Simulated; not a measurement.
Consider the formal exchange of groups at the Si–N bond: `N[SiH2][SiH3]` + `FC[SiH3]` → `FC([SiH3])[SiH2][SiH3]` + NH₃.

Isolated molecules relaxed with PBE0-D4/def2-TZVP; ΔE leaves out vibrations. CCSD(T)/CBS is the MP2 limit (def2-TZVPP, def2-QZVPP) plus CCSD(T) − MP2 in def2-TZVPP, frozen cores. This one scheme is used for every species. Functionals use def2-TZVPP. One conformer a species, not always the lowest.

`N[SiH2][SiH3]`:

Cartesian coordinates in Å:
```
N 1.118 0.511 -1.300
Si -0.374 0.658 -0.450
Si -0.462 -1.001 1.199
H 1.982 0.460 -0.784
H 1.251 1.014 -2.164
H -1.471 0.474 -1.439
H -0.616 1.980 0.209
H 0.743 -0.918 2.073
H -0.506 -2.362 0.600
H -1.666 -0.816 2.055
```

`FC[SiH3]`:

Cartesian coordinates in Å:
```
F 1.884 -0.416 -0.148
C 0.554 -0.799 -0.010
Si -0.573 0.724 0.016
H 0.459 -1.377 0.915
H 0.303 -1.463 -0.844
H -1.975 0.250 0.164
H -0.434 1.481 -1.254
H -0.219 1.599 1.161
```

`FC([SiH3])[SiH2][SiH3]`:

```xyz
14

F    -1.476    1.518    0.299
C    -0.339    0.960    0.914
Si   -0.849   -0.630    1.809
Si    1.024    0.755   -0.397
Si    0.339   -0.630   -2.155
H     0.014    1.682    1.662
H    -1.348   -1.623    0.825
H    -1.914   -0.334    2.801
H     0.349   -1.173    2.502
H     1.395    2.098   -0.923
H     2.211    0.172    0.290
H     1.398   -0.653   -3.200
H    -0.921   -0.122   -2.757
H     0.119   -2.019   -1.671
```

NH₃:

Cartesian coordinates in Å:
```
N -0.020 -0.278 -0.042
H 0.115 0.225 -0.910
H -0.854 0.097 0.392
H 0.759 -0.044 0.561
```

```json
{"species": "`N[SiH2][SiH3]`", "B2PLYP energy (Eh)": "-637.71128"}
{"species": "`FC[SiH3]`", "B2PLYP energy (Eh)": "-430.28100"}
{"species": "`FC([SiH3])[SiH2][SiH3]`", "B2PLYP energy (Eh)": "-1011.43431"}
{"species": "NH₃", "B2PLYP energy (Eh)": "-56.53655"}
```

Q: Work out ΔE.

A: ΔE = (-1011.43431) + (-56.53655) − (-637.71128) − (-430.28100) = 0.02142 Eh = +56.2 kJ/mol. CCSD(T)/CBS gives +47.9 kJ/mol.

Largest T1 diagnostic among the species: 0.013.

In def2-TZVPP, CCSD(T) changes the Hartree–Fock value by −24.3 kJ/mol (the triples alone add −4.1 kJ/mol) and MP2 changes it by −22.0 kJ/mol. The D4 term adds −10.7 kJ/mol with B3LYP and −6.3 kJ/mol with PBE0; it sums over pairs of atoms, weighted by their polarisabilities, and B3LYP, whose exchange is more repulsive, gets the larger term. From PBE to PBE0 (25 % exact exchange), in def2-TZVPP and without D4, ΔE moves by +4.7 kJ/mol.

B3LYP here is the variant with VWN-RPA as its local correlation; programs differ in this.

Wall times of runs on species here (4 to 14 atoms): PBE0-D4/def2-TZVPP single point (4 runs), 0.46 to 7.5 s each on 2 threads, plus one NVIDIA H100 GPU for one of the runs; MP2/def2-QZVPP single point (2 runs), 3.9 to 10 s each on 2 threads, plus one NVIDIA H100 GPU for one of the runs; CCSD(T)/def2-QZVPP single point (2 runs), 10 to 20 s each on 2 threads, plus one NVIDIA H100 GPU for one of the runs; PBE0-D4/def2-TZVP vibrational analysis (2 runs), 7.5 to 55 s each on 2 threads. They ran on AMD EPYC 7R13 or Arm Neoverse V2 (where recorded). Some hosts and some GPUs were shared, so the times are rough. The program was a development build.
